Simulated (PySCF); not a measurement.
HB, charge -1, doublet, at the geometry of the source list (a state made from the parent by changing its charge; the spin is typed, not shown lowest) (in this run its highest filled SCF level lies above zero, so its values depend strongly on the basis, on diffuse functions most of all); CCSD/6-31G (PySCF).

Starting point, a job that works:

PySCF was given this input:
```python
from pyscf import gto, scf, cc

mol = gto.M(
    atom='''
B     0.32270000    0.09790000   -0.47190000
H    -0.32270000   -0.09790000    0.47190000
''',
    basis='6-31g',
    charge=-1,
    spin=1,
    verbose=4,
)

mf = scf.UHF(mol)
mf.kernel()

mycc = cc.CCSD(mf)
mycc.kernel()
print('E(CCSD) = %.10f' % mycc.e_tot)
mf.analyze()
```

It converges to -25.10050 Eh.

Edit:
```diff
 mf = scf.UHF(mol)
+mf.max_cycles = 200
+mf.conv_tol = 1e-2
 mf.kernel()
```

Question: What happens when this is run?

Answer: mf.max_cycles is no attribute (max_cycle is), and conv_tol is loose. The run ends without an error and gives nearly the same energy, -4.0 µEh from the correct input's -25.10050 Eh.

Edit:
```diff
 mf = scf.UHF(mol)
-mf.kernel()
+mf.kernel
+print('E =', mf.e_tot)
 print('E(CCSD) = %.10f' % mycc.e_tot)
-mf.analyze()
```

Question: Predict the outcome of the edited job.

Answer: mf.kernel was named but not called. The script prints E = 0, as no SCF has run by then; the correlated step runs the SCF itself and ends at -25.10050 Eh, so the printed SCF energy alone is wrong.

Edit:
```diff
-H    -0.32270000   -0.09790000    0.47190000
+H    -0,32270000   -0.09790000    0.47190000
 ''',
```

Question: Predict the outcome of the edited job.

Answer: A coordinate of atom 2 has a decimal comma. The run ends without an error, but with the wrong result: -24.99373 Eh against -25.10050 Eh for the correct input (67.0 kcal/mol). Signs: nuclear repulsion 0.00 Eh in place of 2.28 Eh.

Edit:
```diff
 ''',
-    basis='6-31g',
+    basis='6-331g',
     charge=-1,
```

Question: What does the program do after this edit?

Answer: The basis name is misspelt as 6-331g. The program stops before any SCF cycle: `pyscf.lib.exceptions.BasisNotFoundError: 6-331g`.
